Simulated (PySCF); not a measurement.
**Dipole moment and polarisability of `O=S(=O)(Cl)c1cc(F)cs1`**

Species: C₄H₂ClFO₂S₂.
Geometry (GFN2-xTB, Å), atoms numbered from 1 in this order:
```
atom  x, y, z in Å
O1    -2.5626   -0.2578    1.5987
S2    -2.1338   -0.2127    0.2423
O3    -2.5800   -1.1926   -0.6877
Cl4   -2.6743    1.6011   -0.4973
C5    -0.3859   -0.0739    0.1891
C6     0.4462   -0.3939   -0.8384
C7     1.7807   -0.0957   -0.4907
F8     2.8081   -0.3188   -1.3112
C9     1.9246    0.4385    0.7575
S10    0.4117    0.5874    1.5501
H11    0.1293   -0.8212   -1.7706
H12    2.8372    0.7390    1.2320
```

Level: CAM-B3LYP/def2-SVPD (PySCF), static field, nuclei fixed, core orbitals frozen in the response. The polarisability tensor in these axes (au):

```
x   124.42  -2.75   1.20
y    -2.75  84.61   6.37
z     1.20   6.37  98.30
```

Q: Diagonalise the tensor; give its mean and Δα, where Δα² is half the sum of the squared differences of the eigenvalues.

A: Principal values 81.90, 100.81 and 124.63 au; mean 102.45 au = 15.18 Å³ = 16.89 × 10⁻⁴⁰ C²·m²/J; Δα = 37.09 au (36 % of the mean).

Q: What is the dipole moment, and where does it point?

A: (3.48, 1.52, 0.15) D, 3.80 D in size, pointing from the negative to the positive side. Measured along this direction, the outermost atoms are O3 at the negative end and H12 at the positive end.

Q: Along which axes do the principal values lie, and how far do the nuclei extend along each?

A: Largest value along (1.00, -0.06, 0.03), where the nuclei span 5.60 Å; middle along (0.00, 0.37, 0.93), 3.60 Å; least along (0.07, 0.93, -0.37), 2.52 Å. The response follows the extents in order.

Q: Rayleigh depolarisation ratio (linearly polarised light, static tensor)?

A: ρ = 3Δα²/(45ᾱ² + 4Δα²) = 4127.1/(472279 + 5502.8) = 0.00864.

Q: Molar refractivity from α?

A: Lorentz–Lorenz: R = (4π/3)N_A α = 2.5225 cm³/(mol·Å³) × 15.18 Å³ = 38.3 cm³/mol, in the limit of long wavelengths.

Q: Orientational against electronic polarisability at 400 K (dilute gas, rigid molecules)?

A: In Gaussian units μ²/3kT = 87.08 Å³ against 15.18 Å³, a ratio of 5.74; the Debye molar polarisation (4π/3)N_A(α + μ²/3kT) is 257.9 cm³/mol, leaving out the vibrational part.

Isolated species at its GFN2-xTB geometry (one conformer only).

The TDDFT CAM-B3LYP/def2-SVPD run behind this (12 atoms in its input) needed 2.8 min (wall time) on one thread (processor not recorded).
